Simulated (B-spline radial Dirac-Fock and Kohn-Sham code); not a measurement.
## Scattering functions of Db²⁸⁺

System: the Db²⁸⁺ ion, configuration [Xe] 4f14 5d9 (predicted ground configuration).

Input file task.json (cfg lists n, l and occupation; rrms is the nuclear radius in fm):

```json
{"items": [{
  "Z": 105,
  "q": 28,
  "cfg": [[1, 0, 2], [2, 0, 2], [2, 1, 6], [3, 0, 2], [3, 1, 6], [3, 2, 10], [4, 0, 2], [4, 1, 6], [4, 2, 10], [4, 3, 14], [5, 0, 2], [5, 1, 6], [5, 2, 9]],
  "A": 268,
  "rrms": 5.9599,
  "do": ["scatter"],
  "s": [0.0, 0.03, 0.04, 0.05, 0.07, 0.09, 0.12, 0.15, 0.2, 0.26, 0.33, 0.43, 0.56, 0.72, 0.93, 1.21, 1.57, 2.03, 2.63, 3.41, 4.42, 5.74, 7.43],
  "pz": [0, 0.1, 0.2, 0.3, 0.4, 0.5, 0.6, 0.8, 1.0, 1.2, 1.4, 1.6, 1.8, 2.0, 2.5, 3.0, 4.0, 5.0, 7.0, 10.0, 15.0, 20.0, 30.0, 40.0, 60.0, 100.0],
  "hv_scatter": [1000, 2000, 5000, 17479.3, 20000, 30000, 50000, 500000]
}]}
```

Launch: `python xray_run.py task.json out`

Method: Dirac-Fock orbitals of the configuration average with a finite nucleus. Computed with a B-spline atomic structure program. f₀ is the Fourier transform of the spherical electron density, S the Waller-Hartree incoherent function, and s = sin θ/λ. The electron scattering factor follows from the Mott-Bethe formula f_e = 0.023934 Å⁻¹·(Z − f₀)/s².

```
s (Å⁻¹)      f₀       S  f_e (Å)
      0  77.000   0.000        –
   0.03  76.936   0.052  746.309
   0.04  76.887   0.092  420.540
   0.05  76.823   0.143  269.754
   0.07  76.654   0.280  138.456
   0.09  76.430   0.460   84.420
   0.12  75.992   0.809   48.214
   0.15  75.436   1.247   31.449
    0.2  74.261   2.152   18.393
   0.26  72.479   3.478   11.514
   0.33  69.968   5.257    7.699
   0.43  65.784   8.027    5.076
   0.56  59.803  11.694    3.449
   0.72  52.488  16.033    2.424
   0.93  44.159  21.399    1.684
   1.21  35.916  27.864    1.129
   1.57  28.578  34.492    0.742
   2.03  21.774  40.815    0.483
   2.63  16.202  47.466    0.307
   3.41  12.798  54.415    0.190
   4.42   9.917  60.462    0.116
   5.74   6.901  65.135    0.071
   7.43   5.073  68.832    0.043
```

f₀ starts at the number of electrons, 77, and has fallen to half at s ≈ 1.12 Å⁻¹. The sum of ⟨r²⟩ over the electrons is 9.622 bohr². For an ion f_e diverges as s goes to zero, because of the net charge.
